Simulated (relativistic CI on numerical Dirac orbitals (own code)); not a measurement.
Hs⁸²⁺: sensitivity of the levels to the model

Base calculation: Dirac-Coulomb-Breit CI, orbitals from a KLI potential per configuration, a model potential for QED, unscaled Slater integrals.

CI space (outside the closed core [Ne]): 3s2 3p6 3d8, 3s2 3p5 3d9, 3s2 3p4 3d10, 3s 3p6 3d9, 3p6 3d10, 3s 3p5 3d10, 3s2 3p6 3d7 4s, 3s2 3p6 3d7 4p, 3s2 3p6 3d7 4d, 3s2 3p4 3d9 4s, 3s2 3p5 3d8 4s, 3s2 3p6 3d7 4f, 3s2 3p4 3d9 4p, 3s2 3p6 3d6 4s2, 3s2 3p5 3d8 4p, 3s2 3p4 3d9 4d, 3s2 3p6 3d6 4s 4p, 3s 3p5 3d9 4s, 3s2 3p5 3d8 4d, 3s2 3p6 3d6 4s 4d, 3s2 3p6 3d7 5s, 3s2 3p6 3d6 4p2, 3s2 3p5 3d7 4s2, 3s2 3p5 3d8 4f, 3s 3p5 3d9 4p, 3s2 3p6 3d7 5p, 3s 3p6 3d8 4s, 3s2 3p6 3d6 4p 4d, 3s2 3p6 3d7 5d, 3s2 3p5 3d7 4s 4p, 3s 3p5 3d9 4d, 3s2 3p6 3d7 5f, 3s2 3p6 3d7 5g, 3s 3p6 3d8 4p, 3p6 3d9 4s, 3s2 3p4 3d8 4s2. Levels of other configurations are missing.

The lowest level and the first level of each name with at least 55 % of one term (blank where a level has no safe partner in the second run):

| Level | Base (eV) | Shift (eV) |
| --- | --- | --- |
| 3s2 3p6 3d8 3F_4 | 0.00 | 0.00 |
| 3s2 3p6 3d8 1S_0 | 51.76 | 0.00 |
| 3s2 3p6 3d8 3F_3 | 402.67 | 0.00 |
| 3s2 3p6 3d8 1G_4 | 424.38 | 0.00 |
| 3s2 3p6 3d8 3P_1 | 429.14 | 0.00 |
| 3s2 3p6 3d8 3F_2 | 817.04 | 0.00 |
| 3s2 3p6 3d8 3P_0 | 858.43 | 0.00 |
| 3s2 3p5 3d9 3F°_4 | 1012.40 | +0.40 |
| 3s2 3p5 3d9 3D°_3 | 1055.30 | +0.40 |
| 3s2 3p5 3d9 1P°_1 | 1074.17 | +0.40 |
| 3s2 3p5 3d9 3P°_0 | 1453.71 | +0.40 |
| 3s2 3p4 3d10 3P_2 | 2077.16 | +0.75 |
| 3s2 3p4 3d10 1S_0 | 2111.91 | +0.75 |
| 3s2 3p5 3d9 3F°_2 | 3655.87 | +0.40 |
| 3s 3p6 3d9 3D_3 | 3714.91 | +0.59 |
| 3s 3p6 3d9 1D_2 | 3736.57 | +0.59 |
| 3s 3p6 3d9 3D_1 | 4123.71 | +0.59 |
| 3s2 3p6 3d7 4s 5F_4 | 4265.86 | +1.50 |
| 3s2 3p6 3d7 4s 3H_6 | 4286.43 | +1.50 |
| 3s2 3p6 3d7 4s 1H_5 | 4290.42 | +1.50 |
| 3s2 3p6 3d7 4s 3P_0 | 4292.88 | +1.50 |
| 3s2 3p4 3d10 3P_1 | 4310.12 | +0.75 |

At this charge energies of transitions that change n are usually good to better than 1 %, and those within a shell (Δn = 0) to a few per cent.

(1) One thing was changed in a second run, which moved the levels as shown. Which?
A. one mean potential for all configurations
B. P86 correlation estimate
C. QED terms removed
D. Breit term removed
E. configuration mixing switched off

## Answers

(1) B. P86 correlation estimate. A correlation estimate moves all levels of a configuration together before mixing; mixed levels move by a weighted share.

LS names give the leading component of a level, which can be under half, so a name can repeat, a term be missing and a line seem to break the LS rules.

Run times: two timed runs behind this took 11 s of wall time each, on one thread (processor not recorded).
